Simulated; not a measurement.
Results of a calculation; reference values are marked as such.
Rn, configuration [Rn].

Code: a radial shooting solver on a logarithmic mesh with Libxc functionals. Model: scalar-relativistic Kohn-Sham, LDA (Slater exchange, Perdew-Wang correlation), spin-unpolarised, spherical densities, point nucleus.

Energy parts (eV):
| part | energy |
|---|---|
| total | -640674.79 |
| kinetic | 735101.09 |
| electron-nucleus | -1608268.46 |
| Hartree | 243578.61 |
| exchange-correlation | -11086.03 |

Orbitals (lengths in bohr, moments of r in powers of bohr; <r^-3> diverges for s and p1/2):
orbital,occ.,eigenvalue (eV),<r^-3>
1s,2,-98577.34,-
2s,2,-17951.75,-
2p,6,-15221.74,35840
3s,2,-4402.320,-
3p,6,-3630.820,8466
3d,10,-2892.183,994.7
4s,2,-1048.689,-
4p,6,-796.1463,2143
4d,10,-519.1537,225.5
4f,14,-217.0268,48.01
5s,2,-201.8450,-
5p,6,-127.8578,449.8
5d,10,-46.3954,34.65
6s,2,-22.1726,-
6p,6,-7.8911,48.00
7s,0,-0.7449,-

The highest occupied level is 6p at -7.891 eV. For comparison, the ionisation energy in NIST's Atomic Spectra Database is 10.749 eV (measured). In exact Kohn-Sham theory the highest level is minus the ionisation energy, but local and semilocal functionals leave it too shallow, through self-interaction and a potential that decays too fast; potentials with the right tail come closer.

Beside tabulated values, note that scalar-relativistic runs lack spin-orbit coupling.

Cost: the calculation behind this took 0.2 s of wall time on one thread (processor not recorded).
